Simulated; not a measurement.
Input (CCSD(T)/6-31G):

Input:
```yaml
crystal:
  periodic: [false, false, false]
  atoms:
    - {symbol: Al, position_ang: [0.00000000, 0.00000000, 0.00000000]}
    - {symbol: F, position_ang: [-0.00000000, -0.00000000, -1.59181975]}
    - {symbol: F, position_ang: [0.00000000, 0.00000000, 1.59181975]}
basis:
  gaussian:
    orbitals: 6-31G
total_charge: 1
magnetization: {spin_polarized: false}
correlation: {method: ccsd_t, electrons: outside_noble_gas}
```

Output:

```
WARN dft: RAYON_NUM_THREADS=1 ignored (pool sized by the plan → 1); use --threads N
Functional definition: HF
integrals: 0.00 GiB planned
298 factors; integrals over basis functions are off by at most 1.8e-4 eV
mean field: 0.06 GiB planned
mean field evaluation 1: about -11978.2639 eV, gradient 7.1e1 eV
mean field evaluation 2: about -11978.2753 eV, gradient 7.1e1 eV
mean field evaluation 4: about -11986.2757 eV, gradient 1.2e0 eV
mean field evaluation 8: about -11986.2801 eV, gradient 4.9e-5 eV
mean field evaluation 16: about -11986.2645 eV, gradient 1.2e0 eV
mean field -11986.28008510 eV, -440.4876685351 hartree, gradient 1.3e-6 eV, S^2 0.000000; 0 other end points of the search recorded, 0 dependent functions left out
7 core orbitals not correlated
reference -11986.28008510 eV, -440.4876685351 hartree; 8, 8 occupied and 16, 16 virtual orbitals, 298 factors
second order -7.64353853 eV of doubles, -0.00000000 eV of singles
coupled cluster: 0.05 GiB planned
cycle   1  -7.20532971 eV  change    4.4e-1 eV  update   1.1e-1
cycle   2  -7.46493843 eV  change   -2.6e-1 eV  update   3.5e-2
cycle   3  -7.53171693 eV  change   -6.7e-2 eV  update   1.8e-2
cycle   4  -7.53080491 eV  change    9.1e-4 eV  update   2.9e-3
cycle   5  -7.52693826 eV  change    3.9e-3 eV  update   8.0e-4
cycle   6  -7.52652335 eV  change    4.1e-4 eV  update   2.5e-4
cycle   7  -7.52648066 eV  change    4.3e-5 eV  update   7.4e-5
cycle   8  -7.52642708 eV  change    5.4e-5 eV  update   2.1e-5
cycle   9  -7.52642749 eV  change   -4.1e-7 eV  update   7.4e-6
perturbative correction -0.12983875 eV, -0.0047714859 hartree
Total energy: -11993.93635134 eV, -440.7690311298 hartree
```
